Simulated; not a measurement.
The iridium ion Ir60+, 17 electrons, occupied as [Ne] 3p5 4s2 (not the ground configuration). Method: scalar-relativistic Kohn-Sham, r2SCAN, spin-unpolarised, spherical densities, finite nucleus; meta-GGA in the generalised Kohn-Sham scheme; Fermi nuclear charge, rms radius 5.4032 fm; computed with a radial shooting solver on a logarithmic mesh with Libxc functionals.

Normalised radial functions P(r) = r R(r), r in bohr:

```
   r/bohr * 3s (the largest magnitude, 2.7, reaches the edge; | marks zero)
 0.001037                             |   *
 0.001319                             |    *
 0.001663                             |    *
 0.002097                             |     *
 0.002645                             |      *
 0.003362                             |       *
  0.00424                             |        *
 0.005348                             |         *
 0.006744                             |         *
 0.008573                             |         *
  0.01081                             |        *
  0.01363                             |      *
   0.0172                             |   *
  0.02186                            *|
  0.02757                      *      |
  0.03477                 *           |
  0.04384             *               |
  0.05574             *               |
  0.07029                   *         |
  0.08864                             |*
   0.1118                             |              *
    0.141                             |                        *
   0.1792                             |                          *
    0.226                             |                    *
    0.285                             |          *
   0.3595                             |   *
    0.457                             |*
   0.5763                             *
   0.7268                             *
   0.9166                             *
```

3s (empty): eigenvalue -7113.2 eV, 2 radial nodes at r = 0.0208, 0.0865 bohr, <r> = 0.177 bohr, 90 % of the charge inside 0.257 bohr.

Run time: the calculation behind this took 0.08 s of wall time on one thread (processor not recorded).
